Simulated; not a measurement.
The numbers below are computed, except where a source is named.
Md+, 100 electrons, occupied as [Rn] 5f13 6d1 (not the ground configuration).

Code: a radial shooting solver on a logarithmic mesh with Libxc functionals. Model: scalar-relativistic Kohn-Sham, LDA (Slater exchange, Perdew-Wang correlation), spin-polarised, spherical densities, finite nucleus; open shells are filled with parallel spins first (spin-orbit coupling, left out, can overturn this in heavy ions); Fermi nuclear charge, rms radius 5.89 fm (estimated from 0.836 A^(1/3) + 0.57 fm).

Energy parts (eV):
part                       energy
total                  -968481.53
kinetic                1189462.34
electron-nucleus      -2498546.10
Hartree                 355405.05
exchange-correlation    -14802.82

Orbitals (lengths in bohr, moments of r in powers of bohr):
\begin{tabular}{lrrr}
orbital & occ. & eigenvalue (eV) & <r> \\ \hline
1s up & 1 & -146111.0 & 0.01181 \\
1s down & 1 & -146111.0 & 0.01181 \\
2s up & 1 & -28356.38 & 0.04953 \\
2s down & 1 & -28356.36 & 0.04953 \\
2p up & 3 & -22698.54 & 0.04752 \\
2p down & 3 & -22698.53 & 0.04752 \\
3s up & 1 & -7368.995 & 0.1282 \\
3s down & 1 & -7368.852 & 0.1282 \\
3p up & 3 & -5831.145 & 0.1346 \\
3p down & 3 & -5830.994 & 0.1346 \\
3d up & 5 & -4682.591 & 0.1231 \\
3d down & 5 & -4682.465 & 0.1231 \\
4s up & 1 & -1976.815 & 0.2750 \\
4s down & 1 & -1976.705 & 0.2750 \\
4p up & 3 & -1476.388 & 0.3005 \\
4p down & 3 & -1476.286 & 0.3005 \\
4d up & 5 & -1039.064 & 0.3104 \\
4d down & 5 & -1038.951 & 0.3104 \\
4f up & 7 & -599.2882 & 0.2996 \\
4f down & 7 & -599.1352 & 0.2996 \\
5s up & 1 & -460.2105 & 0.5557 \\
5s down & 1 & -459.7752 & 0.5556 \\
5p up & 3 & -298.5925 & 0.6318 \\
5p down & 3 & -298.0669 & 0.6317 \\
5d up & 5 & -147.9596 & 0.7293 \\
5d down & 5 & -147.3734 & 0.7291 \\
5f up & 7 & -11.9830 & 1.088 \\
5f down & 6 & -11.3619 & 1.088 \\
6s up & 1 & -68.3725 & 1.229 \\
6s down & 1 & -67.7811 & 1.229 \\
6p up & 3 & -31.9382 & 1.588 \\
6p down & 3 & -31.3495 & 1.586 \\
6d up & 1 & -6.1779 & 3.078 \\
6d down & 0 & -5.5386 & 3.139 \\
\end{tabular}

The highest occupied level is 6d up at -6.178 eV. Spin moment in Bohr magnetons: 2. The electron density at the nucleus is 1.489e+07 e/bohr^3 (large components only). The spin density at the nucleus is -14.49 e/bohr^3 (1s -0.03, 2s -1.39, 3s -4.43, 4s 3.26, 5s -14.60, 6s 2.71). Summed over all electrons, <r^2> = 64.25 bohr^2, which gives a Langevin (diamagnetic) susceptibility term of -50.9 x 10^-6 cm^3/mol.

Timing: the run behind this took 0.38 s of wall time on one thread (processor not recorded).
